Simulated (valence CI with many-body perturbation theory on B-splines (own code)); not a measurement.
**Fr⁵⁶⁺: fill in the table**

Level of theory: valence CI with perturbative core correlation (CI+MBPT): three valence electrons over a frozen Dirac-Fock core [Ar] 3d10, radial functions for each j: 11 s, 11 p, 9 d, 7 f, 5 g, 2 h, 1 i, with the one-electron correlation potential Σ1, the two-electron term Σ2, the three-electron term Σ3, Breit, model QED; selected CI, second order for the rest (own B-spline code, finite nucleus).

No measured spectrum was set against this ion. As an estimate, large intervals hold to a few tenths of a per cent, small ones and those within an open d or f shell to about a per cent.

```
                     Level  E (× 10³ cm⁻¹)
        (4s^2 4p1/2) J=1/2            0.00
        (4s 4p1/2^2) J=1/2               ?
        (4s^2 4p3/2) J=3/2          1883.5
(4s 4p1/2 4p3/2) J=3/2 [a]          2808.4
    (4s 4p1/2 4p3/2) J=5/2          2896.9
(4s 4p1/2 4p3/2) J=3/2 [b]          3016.7
    (4s 4p1/2 4p3/2) J=1/2          3035.9
        (4s^2 4d3/2) J=3/2               ?
        (4s^2 4d5/2) J=5/2          3944.8
     (4p1/2^2 4p3/2) J=3/2               ?
(4s 4p1/2 4d3/2) J=3/2 [a]          4412.3
    (4s 4p1/2 4d3/2) J=5/2               ?
    (4s 4p1/2 4d3/2) J=1/2          4625.8
(4s 4p1/2 4d3/2) J=3/2 [b]               ?
        (4s 4p3/2^2) J=5/2          4748.1
(4s 4p1/2 4d5/2) J=5/2 [a]          4887.0
        (4s 4p3/2^2) J=1/2          4916.6
        (4s 4p3/2^2) J=3/2               ?
    (4s 4p1/2 4d5/2) J=7/2          4950.4
(4s 4p1/2 4d5/2) J=5/2 [b]          5011.1
```

Levels are named by their leading jj configuration (3d3/2^4 stands for four electrons in 3d with j = 3/2), which in mixed levels can hold well under half, so a name can repeat and another be missing. Letters in brackets count levels of one name in rising energy.

The levels stand in rising order. What does the calculation give for the missing energies?

(4s 4p1/2^2) J=1/2 1067.7; (4s^2 4d3/2) J=3/2 3570.2; (4p1/2^2 4p3/2) J=3/2 4078.8; (4s 4p1/2 4d3/2) J=5/2 4493.9; (4s 4p1/2 4d3/2) J=3/2 [b] 4646.5; (4s 4p3/2^2) J=3/2 4949.7.

Run time: the calculation behind this took 3.6 min of wall time on one thread of Intel Xeon Platinum 8259CL (Skylake/Cascade Lake). The host was shared, so the time is rough.
